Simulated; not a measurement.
Species: Db. Configuration: [Rn] 5f14 6d3 7s2 (the NIST ground configuration).

All-electron calculation, non-relativistic Kohn-Sham, exchange-only r2SCAN, spin-polarised, spherical densities, point nucleus; open shells are filled with parallel spins first (spin-orbit coupling, left out, can overturn this in heavy ions); meta-GGA in the generalised Kohn-Sham scheme; relativity is left out, which matters for an element this heavy. Program: a radial shooting solver on a logarithmic mesh with Libxc functionals.

Energy parts (eV):
total: -955779.02
kinetic: 955779.02
electron-nucleus: -2268059.33
Hartree: 371062.17
exchange: -14560.88

Orbitals (lengths in bohr, moments of r in powers of bohr; r(90%) holds 90 % of the orbital's charge):
orbital  occ.  eigenvalue (eV)  r(90%)      <r>   <1/r>
1s down     1        -132302.7  0.0256  0.01439   104.4
1s up       1        -132302.7  0.0256  0.01439   104.4
2s up       1        -23605.36  0.0917  0.05992   24.92
2s down     1        -23605.24  0.0917  0.05992   24.92
2p up       3        -22932.12  0.0813  0.05046   24.96
2p down     3        -22932.04  0.0813  0.05046   24.96
3s up       1        -6223.029   0.215   0.1476   9.938
3s down     1        -6223.021   0.215   0.1476   9.938
3p up       3        -5884.666   0.207   0.1396   9.902
3p down     3        -5884.660   0.207   0.1396   9.902
3d up       5        -5252.910   0.185   0.1204   9.862
3d down     5        -5252.862   0.185   0.1204   9.862
4s up       1        -1687.222   0.436   0.3073   4.632
4s down     1        -1687.197   0.436   0.3073   4.632
4p up       3        -1522.895   0.437   0.3049   4.558
4p down     3        -1522.859   0.437   0.3049   4.558
4d up       5        -1215.052   0.436   0.2972   4.420
4d down     5        -1214.991   0.436   0.2972   4.420
4f up       7        -784.2366   0.421   0.2770   4.224
4f down     7        -784.1780   0.421   0.2770   4.224
5s up       1        -383.7927   0.862   0.6143   2.223
5s down     1        -383.6806   0.862   0.6144   2.223
5p up       3        -314.2375   0.895   0.6328   2.137
5p down     3        -314.1334   0.895   0.6329   2.136
5d up       5        -189.4313   0.982   0.6804   1.949
5d down     5        -189.3223   0.981   0.6802   1.948
6s up       1         -54.0658    1.97    1.382  0.9315
6s down     1         -52.4044    1.94    1.365  0.9447
5f up       7         -36.7310    1.31   0.8493   1.538
5f down     7         -36.3977    1.30   0.8435   1.545
6p up       3         -34.1003    2.22    1.537  0.8313
6p down     3         -31.9691    2.17    1.512  0.8474
6d up       3          -5.6517    3.52    2.266  0.5675
7s up       1          -4.1475    5.67    3.873  0.3207
7s down     1          -3.0314    6.70    4.497  0.2712
6d down     0          -2.8240    4.02    2.438  0.5497
7p up       0          -0.9474    7.40    4.936  0.2524
7p down     0          -0.7026    8.39    5.647  0.2130

The highest occupied level is 7s down at -3.031 eV. Spin moment in Bohr magnetons: 3.

Time and hardware: the calculation behind this took 0.29 s (wall time) on one thread (processor not recorded).
